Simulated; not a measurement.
Basis sets compared for AlH2(iPr) (C3H9Al). The state is a singlet with charge 0. Geometry B3LYP-D4/def2-SVP. The program on 2 threads of Intel Xeon Platinum 8375C on a shared host; times are rough, and most runs start from earlier orbitals.

```xyz
13

Al   -0.839    0.659    1.587
C     0.321   -0.084    0.165
C     0.689    0.927   -0.934
C    -0.197   -1.406   -0.430
H    -1.702   -0.313    2.505
H    -0.875    2.226    1.865
H     1.255   -0.320    0.722
H     1.113    1.858   -0.522
H    -0.193    1.212   -1.535
H     1.432    0.510   -1.638
H     0.536   -1.853   -1.127
H    -0.413   -2.158    0.347
H    -1.128   -1.256   -1.004
```

Another isomer (singlet) lies 1.17 eV lower at PBE0-D4/def2-TZVP; other spin states weren't run for this one.

Binding counts from free atoms (Al doublet, C triplet, H doublet) in the same basis, without a counterpoise term.

```csv
level,functions,energy (Eh),HOMO (eV),LUMO (eV),binding per atom (eV),wall time
PBE-D4/def2-SVP,105,-361.6618,-5.94,-2.11,3.72,1.7 s
PBE0-D4/def2-SVP,105,-361.7171,-7.17,-1.33,3.70,1.8 s
```

Question: Estimate the rows for PBE-D4/def2-TZVP (with forces), PBE0-D4/def2-TZVP.

Answer: 
```json
{"level": "PBE-D4/def2-TZVP (with forces)", "functions": "184", "energy (Eh)": "-361.8780", "HOMO (eV)": "-5.99", "LUMO (eV)": "-2.15", "binding per atom (eV)": "3.70", "wall time": "3.7 s"}
{"level": "PBE0-D4/def2-TZVP", "functions": "184", "energy (Eh)": "-361.9273", "HOMO (eV)": "-7.18", "LUMO (eV)": "-1.37", "binding per atom (eV)": "3.67", "wall time": "3.7 s"}
```
